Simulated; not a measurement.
Species: Pu XXXI. Configuration: [Kr] 4d10 4f14 5s2 5p2. Method: non-relativistic Kohn-Sham, LDA (Slater exchange, Perdew-Wang correlation), spin-unpolarised, spherical densities, point nucleus; relativity is left out, which matters for an element this heavy; computed with a radial shooting solver on a logarithmic mesh with Libxc functionals.

Radial electron density D(r) = 4 pi r^2 rho(r):

| r (bohr) | D(r) (e/bohr) |
|---|---|
| 0.0009054 | 5.209 |
| 0.00117 | 8.271 |
| 0.001523 | 13.12 |
| 0.001983 | 20.41 |
| 0.002582 | 30.93 |
| 0.003362 | 45.31 |
| 0.004343 | 62.95 |
| 0.005656 | 83.65 |
| 0.007364 | 103.6 |
| 0.009589 | 117.9 |
| 0.01249 | 122.0 |
| 0.01613 | 117.3 |
| 0.021 | 113.2 |
| 0.02735 | 124.1 |
| 0.03561 | 151.9 |
| 0.046 | 173.5 |
| 0.0599 | 166.8 |
| 0.07799 | 149.1 |
| 0.1016 | 158.7 |
| 0.1322 | 168.9 |
| 0.1708 | 135.7 |
| 0.2224 | 110.6 |
| 0.2896 | 122.9 |
| 0.3771 | 96.34 |
| 0.4911 | 42.73 |
| 0.6344 | 17.33 |
| 0.826 | 6.506 |
| 1.076 | 1.030 |
| 1.401 | 0.04217 |
| 1.824 | 0.0003117 |

D(r) has 4 maxima, at r = 0.0121, 0.0494, 0.125, 0.294 bohr, and minima at 0.0205, 0.0825, 0.221 bohr, inside which lie 1.91, 11.46, 31.36 electrons.

The calculation behind this took 0.11 s on one thread (processor not recorded).
